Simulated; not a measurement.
Input (PBE0/6-31G*):

Input:
```yaml
crystal:
  periodic: [false, false, false]
  atoms:
    - {symbol: Ti, position_ang: [-0.06934582, -0.23089053, -0.09931346]}
    - {symbol: F, position_ang: [1.62590970, -0.16557529, -0.19259398]}
    - {symbol: F, position_ang: [-0.63511666, -0.21570900, 1.50272633]}
    - {symbol: F, position_ang: [-0.82128104, 0.94568335, -1.06736612]}
basis:
  gaussian:
    orbitals: 6-31G*
hamiltonian:
  xc: {name: PBE0}
total_charge: 1
```

Output:

```
Functional definition: PBE0
integrals: 0.03 GiB planned
752 factors; integrals over basis functions are off by at most 8.1e-4 eV
mean field: 0.27 GiB planned
mean field evaluation 1: about -31225.8983 eV, gradient 1.1e2 eV
mean field evaluation 2: about -30667.8676 eV, gradient 5.6e2 eV
mean field evaluation 4: about -31246.2429 eV, gradient 2.3e1 eV
mean field evaluation 8: about -31247.2490 eV, gradient 4.1e-1 eV
mean field evaluation 16: about -31247.2493 eV, gradient 8.0e-5 eV
mean field -31247.24933456 eV, -1148.3152328989 hartree, gradient 7.7e-5 eV, S^2 0.000000; 0 other end points of the search recorded, 0 dependent functions left out
reference -31247.24940953 eV, -1148.3152356537 hartree; 24, 24 occupied and 57, 57 virtual orbitals, 752 factors
Total energy: -31247.24940953 eV, -1148.3152356537 hartree
```

The spin state was set by rule; other spins were not relaxed.
